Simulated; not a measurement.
Reaction (ligand exchange at the Si–Se bond): `C#C[Se][SiH3]` + `[OH][Mg][F]` → `[F][Mg][O][SiH3]` + `C#C[SeH]`

Isolated molecules relaxed with PBE0-D4/def2-TZVP; ΔE leaves out vibrations. CCSD(T)/CBS adds triple-zeta CCSD(T) − MP2 to the extrapolated MP2 energy (def2 sets, frozen cores). For Mg, Se outer-core shells are correlated without core-valence functions, which leaves a few kJ/mol of doubt a bond. Scalar relativity is left out up to krypton. Each species was taken in one conformer, which may not be the lowest.

```csv
species,CCSD(T)/CBS(def2) energy (Eh)
`C#C[Se][SiH3]`,-2768.23066
`[OH][Mg][F]`,-375.57775
`[F][Mg][O][SiH3]`,-665.90405
`C#C[SeH]`,-2477.92583
```

Work out ΔE.

ΔE = (-665.90405) + (-2477.92583) − (-2768.23066) − (-375.57775) = -0.02147 Eh = -13.5 kcal/mol.

Largest T1 diagnostic among the species: 0.012.

The D4 term adds +1.3 kcal/mol with B3LYP and +0.7 kcal/mol with PBE0; it sums over pairs of atoms, weighted by their polarisabilities, and B3LYP, whose exchange is more repulsive, gets the larger term. Leaving LDA and LC-ωPBE aside and taking each functional with its dispersion term where it has one, the values, not all of them listed here, spread over 6.0 kcal/mol, from B97M-V to revPBE-D4. From BLYP to BHLYP (50 % exact exchange), in def2-TZVPP and without D4, ΔE moves by −1.9 kcal/mol.

B3LYP here is the variant with VWN-RPA as its local correlation; programs differ in this.

Wall times of runs on species here (4 to 8 atoms): revPBE-D4/def2-TZVPP single point (4 runs), 0.5 to 2.3 s each; PBE0-D4/def2-TZVPP single point (4 runs), 0.6 to 3.4 s each; PBE0-D4/def2-TZVP relaxation (4 runs), 7 to 23 s each; PBE0-D4/def2-TZVP vibrational analysis (4 runs), 8 s to 2.3 min each. They ran on 2 threads of AMD EPYC 7B13 or Arm Neoverse V2 (where recorded). Some hosts were shared, and the program was a development build.
